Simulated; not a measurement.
Calculated with an electronic-structure code (gas phase, PBE0-D4/def2-TZVP geometries, no zero-point term in ΔE). CCSD(T)/CBS is the MP2 limit (def2-TZVPP, def2-QZVPP) plus CCSD(T) − MP2 in def2-TZVPP, frozen cores. DFT in def2-TZVPP. For Br, Ga outer-core shells are correlated without core-valence functions, which leaves a few kJ/mol of doubt a bond. Scalar relativity is left out up to krypton. One conformer a species, not always the lowest.

Consider the formal exchange of groups at a C–B bond: `COB(Br)C(C)C` + `[OH][GaH][OH]` → `C[CH](C)[Ga]([OH])[OH]` + `COBBr`.

| species | PBE0-D4 energy (Eh) |
| --- | --- |
| `COB(Br)C(C)C` | -2832.26446 |
| `[OH][GaH][OH]` | -2076.81968 |
| `C[CH](C)[Ga]([OH])[OH]` | -2194.67009 |
| `COBBr` | -2714.40765 |

(1) Work out ΔE.

Largest T1 diagnostic among the species: 0.015.

Answers

(1) ΔE = (-2194.67009) + (-2714.40765) − (-2832.26446) − (-2076.81968) = 0.00640 Eh = +16.8 kJ/mol. CCSD(T)/CBS gives +10.9 kJ/mol.

The D4 term adds +6.8 kJ/mol with B3LYP and +4.0 kJ/mol with PBE0; it sums over pairs of atoms, weighted by their polarisabilities, and B3LYP, whose exchange is more repulsive, gets the larger term. From PBE to PBE0 (25 % exact exchange), in def2-TZVPP and without D4, ΔE moves by +3.7 kJ/mol.

B3LYP here is the variant with VWN-RPA as its local correlation; programs differ in this.

Wall-clock times of runs on species here (6 to 17 atoms): PBE0-D4/def2-TZVPP single point (4 runs), 1.1 to 7.5 s each on 2 to 4 threads, plus one NVIDIA H100 GPU for 2 of the runs; PBE0-D4/def2-TZVP vibrational analysis (2 runs), 31 to 51 s each on 2 to 4 threads. They ran on AMD EPYC 7R13 or Arm Neoverse V1 (where recorded). Some hosts and some GPUs were shared, and the program was a development build.
